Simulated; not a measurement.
Species: the mendelevium ion Md3+. Configuration: [Rn] 5f12 (the NIST ground configuration).

Calculated with a radial shooting solver on a logarithmic mesh with Libxc functionals: Dirac Kohn-Sham, PBE, spin-unpolarised, spherical densities, finite nucleus; open shells are shared between the two j in proportion to 2j + 1; Fermi nuclear charge, rms radius 5.89 fm (estimated from 0.836 A^(1/3) + 0.57 fm).

Energy parts (eV):
total: -974423.64
kinetic: 1263202.34
electron-nucleus: -2577800.58
Hartree: 355712.81
exchange-correlation: -15538.20

Orbitals (lengths in bohr, moments of r in powers of bohr; r(max) is where P^2 peaks):
orbital	occ.	eigenvalue (eV)	r(max)	small-component weight
1s1/2	2	-145794.9	0.006779	1.59e-01
2s1/2	2	-28271.05	0.04183	3.82e-02
2p1/2	2	-27397.88	0.02891	3.85e-02
2p3/2	4	-21239.65	0.03909	3.11e-02
3s1/2	2	-7362.920	0.1188	1.33e-02
3p1/2	2	-6952.650	0.1092	1.33e-02
3p3/2	4	-5499.467	0.1292	1.11e-02
3d3/2	4	-4853.725	0.09855	1.10e-02
3d5/2	6	-4576.718	0.1037	1.05e-02
4s1/2	2	-1994.051	0.2633	5.00e-03
4p1/2	2	-1801.594	0.2583	4.91e-03
4p3/2	4	-1405.344	0.2959	4.07e-03
4d3/2	4	-1101.725	0.2824	3.85e-03
4d5/2	6	-1031.783	0.2927	3.66e-03
4f5/2	6	-631.6988	0.2437	3.31e-03
4f7/2	8	-612.1527	0.2482	3.24e-03
5s1/2	2	-482.4368	0.5345	1.75e-03
5p1/2	2	-402.2008	0.5446	1.65e-03
5p3/2	4	-298.6663	0.6190	1.33e-03
5d3/2	4	-181.1681	0.6535	1.10e-03
5d5/2	6	-165.8764	0.6766	1.03e-03
5f5/2	5.14286	-36.7241	0.7925	5.79e-04
5f7/2	6.85714	-34.4526	0.8092	5.49e-04
6s1/2	2	-91.0731	1.116	4.30e-04
6p1/2	2	-66.6882	1.204	3.49e-04
6p3/2	4	-50.0391	1.415	2.45e-04

The highest occupied level is 5f7/2 at -34.453 eV. The density falls to 0.001 e/bohr^3 at r = 3.30 bohr.

The calculation behind this took 0.15 s of wall time on one thread (processor not recorded).
